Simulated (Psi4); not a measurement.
H4HfO4, singlet, geometry from GFN2-xTB (such geometries of metal compounds can be far from the true shape) (core potentials on Hf). Base run: TPSS/def2-SV(P) (Psi4).

Here is a job for Psi4.
```
memory 2 GB

molecule {
0 1
  Hf   -0.00000000   -0.00000000   -0.00000000
  O     1.79081072   -0.22160625   -0.50114263
  H     2.00040917    0.32543936   -1.26752251
  O     0.09737753    0.18678386    1.86088304
  H     1.01629506    0.22252876    2.15215851
  O    -0.59378873    1.36890887   -1.13170657
  H    -1.45429680    1.15011577   -1.50877946
  O    -1.29439952   -1.33408649   -0.22803385
  H    -1.56240743   -1.69808389    0.62414347
}

set basis def2-sv(p)

energy('tpss')
print_variables()
```

Variants of this job, named by their change:

| change | ΔE vs base (kcal/mol) | <S^2> | SCF cycles | outcome |
|---|---|---|---|---|
| base | 0.000 | 0.000 | 9 | converged |
| charge = 2; multiplicity = 1 | - | - | - | not converged |
| charge = 1; multiplicity = 2 | - | - | - | cut at the time limit |
| charge = 0; multiplicity = 3 | - | - | - | cut at the time limit |
| reference = unrestricted | 0.000 | 0.000 | 9 | converged |
| charge = 1; multiplicity = 4 | 384.9 | 3.760 | 15 | converged |
| charge = -1; multiplicity = 2 | 20.55 | 0.751 | 12 | converged |

Open shells are given as the SCF converged; they aren't shown to be the lowest states, and a large step between rows can be another state.

All states are at the same geometry, so the differences are vertical. Another spin state of an ion may lie lower. Anions depend strongly on diffuse functions, and one that lies above the neutral species isn't bound at this level. A row whose <S^2> is well above S(S+1) is a mixture of spin states.
